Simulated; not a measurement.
Species: At II. Configuration: [Hg] 6p4.

All-electron calculation, scalar-relativistic Kohn-Sham, PBE, spin-unpolarised, spherical densities, finite nucleus; Fermi nuclear charge, rms radius 5.5391 fm. Program: a radial shooting solver on a logarithmic mesh with Libxc functionals.

Energy parts (eV):
part                       energy
total                  -622040.09
kinetic                 710133.14
electron-nucleus      -1557466.92
Hartree                 236470.73
exchange-correlation    -11177.05

Orbitals (lengths in bohr, moments of r in powers of bohr; r(max) is where P^2 peaks):
| orbital | occ. | eigenvalue (eV) | r(max) |
|---|---|---|---|
| 1s | 2 | -95866.21 | 0.009303 |
| 2s | 2 | -17388.77 | 0.05433 |
| 2p | 6 | -14797.00 | 0.04555 |
| 3s | 2 | -4249.660 | 0.1533 |
| 3p | 6 | -3513.933 | 0.1542 |
| 3d | 10 | -2796.135 | 0.1257 |
| 4s | 2 | -1007.764 | 0.3435 |
| 4p | 6 | -766.6963 | 0.3636 |
| 4d | 10 | -497.7568 | 0.3684 |
| 4f | 14 | -203.5494 | 0.3275 |
| 5s | 2 | -195.3468 | 0.7362 |
| 5p | 6 | -125.8406 | 0.8197 |
| 5d | 10 | -48.5938 | 0.9646 |
| 6s | 2 | -27.8408 | 1.704 |
| 6p | 4 | -14.4704 | 2.122 |

The highest occupied level is 6p at -14.470 eV. The electron density at the nucleus is 3.807e+06 e/bohr^3 (large components only). For comparison, the ionisation energy in NIST's Atomic Spectra Database is 17.88 eV (semi-empirical). In exact Kohn-Sham theory the highest level is minus the ionisation energy, but local and semilocal functionals leave it too shallow, through self-interaction and a potential that decays too fast; potentials with the right tail come closer.

Beside tabulated values, note that spin-unpolarised runs miss the spin-polarisation part of the exchange energy of open shells, and scalar-relativistic runs lack spin-orbit coupling.

Timing: the run behind this needed 0.2 s on one thread (processor not recorded).
